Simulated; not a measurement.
Values are calculated unless marked as measured or tabulated.
Isoelectronic series with 53 electrons, all held in the configuration [Kr] 4d10 5s2 5p5, which need not be the ground one along the series. Level of theory: scalar-relativistic Kohn-Sham, r2SCAN, spin-polarised, spherical densities, finite nucleus; open shells are filled with parallel spins first (spin-orbit coupling, left out, can overturn this in heavy ions); meta-GGA in the generalised Kohn-Sham scheme; Fermi nuclear charge, rms radius of each element as measured or else 0.836 A^(1/3) + 0.57 fm (a radial shooting solver on a logarithmic mesh with Libxc functionals). Total energies (hartree) and orbital eigenvalues (eV):

ion    E (hartree)    5p down      5p up
I      -7117.11998    -6.9314    -7.7351
Ce5+    -8855.9659   -73.0993   -74.3723
Eu10+  -10814.5939  -174.1906  -175.8502
Er15+  -13000.0917  -306.5647  -308.5884
Ta20+  -15421.3643  -469.3246  -471.7042
Pt25+  -18089.1842  -662.2896  -665.0232
Bi30+  -21016.4360  -885.5984  -888.6874
Ra35+  -24218.3627  -1139.576  -1143.025
Np40+  -27714.5989  -1424.676  -1428.492
Cf45+  -31527.4408  -1741.462  -1745.653
Lr50+  -35685.5806  -2090.588  -2095.167
Hs55+  -40226.3623  -2472.792  -2477.774
Og65+  -50645.7150  -3339.854  -3345.709

Timing: 13 timed runs behind this needed 0.14 to 0.16 s of wall time each (median 0.15 s), on one thread (processor not recorded).
